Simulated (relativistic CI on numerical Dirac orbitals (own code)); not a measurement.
What each ingredient does to the levels of Md VIII

Base calculation: Dirac-Coulomb-Breit CI, separate exchange-only KLI orbitals for each configuration, a model potential for QED, unscaled Slater integrals.

Configuration list (outside the closed core [Xe] 4f14 5d10): 5f8 6s2 6p6, 5f9 6s2 6p5, 5f7 6s2 6p6 7s, 5f9 6s 6p6, 5f9 6p6 7s. Levels of other configurations are missing.

Variants: (1) P86 correlation estimate; (2) only the first configuration; (3) only the first 3 configurations. Shifts of the energy above 5f8 6s2 6p6 7F_6, in cm⁻¹, for the lowest level and the first level of each name with at least 55 % of one term (blank where a level changes its place among those of its configuration and J or its character, or is not in the variant):

```csv
Level,Base,Δ(1),Δ(2),Δ(3)
5f8 6s2 6p6 7F_6,0.0,0.0,0.0,0.0
5f8 6s2 6p6 7F_5,9648.5,+9.4,-346.4,0.0
5f8 6s2 6p6 7F_3,13601.8,+0.8,+81.2,0.0
5f8 6s2 6p6 7F_1,17157.7,-4.8,+263.0,0.0
5f8 6s2 6p6 7F_0,17455.4,-2.3,+209.4,0.0
5f8 6s2 6p6 5L_10,31878.8,+8.5,-380.2,0.0
5f9 6s2 6p5 7I_9,34072.5,-1507.1,,0.0
5f8 6s2 6p6 5G_2,37819.5,-45.6,+1981.7,0.0
```

At this charge configurations can still be misplaced by up to about 7 % of their energy. Terms inside the open d or f shell come out 10 to 20 % too wide with unscaled integrals. Levels and lines within the n = 5 or 6 shells can be off by up to 10 % or somewhat more, and those that change n by about 2 %, since core polarisation is missing. Levels that differ in their count of f electrons can be misplaced by several ten thousand cm⁻¹, since the correlation energy of f electrons is missing or only estimated; rates across such gaps can be off by orders of magnitude.

Ionisation energy from the two ground configurations alone: base 115.443 eV; P86 correlation estimate 117.197 eV. The NIST ASD value (theoretical) is 115.1 eV.

LS names give the leading component of a level, which can be under half, so a name can repeat, a term be missing and a line seem to break the LS rules.

Timing: 4 timed runs behind this needed 0.43 to 2.5 s of wall time each, on one thread (processor not recorded).
